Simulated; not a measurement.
Ideal-gas functions of `O[SiH](F)I` at 600 K and 1 bar, from a frequency run at PBE0-D4/def2-TZVP.

Molar mass 192.0 g/mol, point group C1 (symmetry number 1), electronic degeneracy 1, moments of inertia 74.944, 341.855, 394.274 u Å². Harmonic wavenumbers (cm⁻¹, unscaled): 164, 202, 260, 339, 390, 759, 819, 846, 893, 984, 2312, 3918.

Use S(trans) = R[1.5 ln M + 2.5 ln T − 1.1517]; rotational temperatures θ = 24.2544 K / I; S(rot) = R[ln(√π/σ · √(T³/θAθBθC)) + 1.5]; for each mode x = 1.438777 ν̃/T, S = R[x/(eˣ − 1) − ln(1 − e⁻ˣ)] and H = RT x/(eˣ − 1); 1 cm⁻¹ = 0.0119627 kJ/mol; R = 8.31446 J/(mol·K).

Task: By hand: the entropy, in J/(mol·K).

Result: Translation 189.0. Rotation: θ = 0.3236, 0.0709, 0.0615 K, giving 124.3. Vibration, mode by mode: 16.13, 14.42, 12.38, 10.26, 9.17, 4.40, 3.92, 3.73, 3.41, 2.87, 0.21, 0.01, in all 80.9. Electronic 0.0. Sum 394.2 J/(mol·K).

Task: By hand: H − E and G − E in kJ/mol, counted from the electronic energy.

Result: Zero-point energy ½ × 11886 × 0.0119627 = 71.1; thermal vibration 25.4; translation, rotation and pV give 4 RT = 20.0. H − E = 116.5 kJ/mol, and G − E = 116.5 − 600 × 394.2/1000 = -120.0 kJ/mol.

Vibration gives 21 % of the entropy. The sum counts one conformer and one mirror image; others add a mixing term.

Wall times of runs on this molecule (6 atoms): PBE0-D4/def2-TZVP relaxation, 41 s; PBE0-D4/def2-TZVP vibrational analysis, 99 s. They ran on 2 threads of Arm Neoverse V1. The hosts were shared, and the program was a development build.
